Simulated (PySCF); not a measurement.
This PySCF input asks for the NMR shieldings of SMILES C[CH2][Al-]1([Br])[Cl+][AlH2-][Cl+]1, C2H7Al2BrCl2; the geometry comes from GFN2-xTB.

```python
import basis_set_exchange as bse
import numpy as np
from pyscf import gto, dft
from pyscf.prop import nmr

atoms = """
C     0.577649    0.567538   -1.618587
C     1.523230    0.562482   -0.402726
Al    0.770111   -0.369031    1.187396
Br    1.886949   -1.033644    3.028223
Cl   -1.044943    0.825056    1.767805
Al   -2.322537   -0.649287    0.803551
Cl   -0.616825   -1.978739    0.508186
H     0.505624   -0.428091   -2.054137
H     0.933462    1.248984   -2.389817
H    -0.430603    0.880107   -1.329464
H     1.739639    1.608157   -0.134469
H     2.495045    0.161809   -0.717720
H    -2.787154   -0.123582   -0.567885
H    -3.230325   -1.272232    1.882544
"""
names = dict.fromkeys(["C", "Al", "Br", "Cl", "H"], "pcSseg-1")
basis = {el: gto.basis.parse(bse.get_basis(n, elements=[el], fmt="nwchem")) for el, n in names.items()}
mol = gto.M(atom=atoms, basis=basis, charge=0, verbose=0)
mf = dft.RKS(mol, xc="PBE0")
mf.grids.level = 2
mf.grids.alignment = dft.numint.BLKSIZE   # the property module wants whole blocks of grid points
mf.conv_tol = 1e-9
mf.kernel()

calc = nmr.RKS(mf)   # GIAO
C = mf.mo_coeff
Co = C[:, mf.mo_occ > 0]
resp = mf.gen_response(singlet=True, hermi=2)
def vind(x):   # induced exchange potential for any number of trial vectors
    d = np.einsum("pi,xij,qj->xpq", C, 2 * x.reshape(-1, C.shape[1], Co.shape[1]), Co, optimize=True)
    return np.einsum("xpq,pi,qj->xij", resp(d - d.transpose(0, 2, 1)), C, Co, optimize=True).ravel()
mo1, _ = nmr.rhf.solve_mo1(calc, with_cphf=vind)
sigma = calc.kernel(mo1)
for i, s in enumerate(sigma):   # ppm
    print("%2d %-2s %9.2f" % (i, mol.atom_pure_symbol(i), np.trace(s) / 3))
```

Question: What does it print?

Answer: 
```
 0 C     175.82
 1 C     176.81
 2 Al    415.02
 3 Br   2628.71
 4 Cl    902.10
 5 Al    416.71
 6 Cl    902.71
 7 H      30.61
 8 H      30.22
 9 H      30.50
10 H      31.08
11 H      30.98
12 H      27.20
13 H      27.20
```

These numbers come from an equivalent density-fitted implementation of the same equations, which agrees with the script to about 0.01 ppm for H and up to a few tenths of a ppm for heavy atoms, so last digits may differ.

Relativistic effects, spin–orbit coupling among them, are left out; they matter for Br and for the light atoms bonded to it.

Size and cost of the density-fitted run: 206 basis functions, 73 s wall time on 1 thread of an Arm Neoverse N1, shared host; peak memory 0.86 GiB.
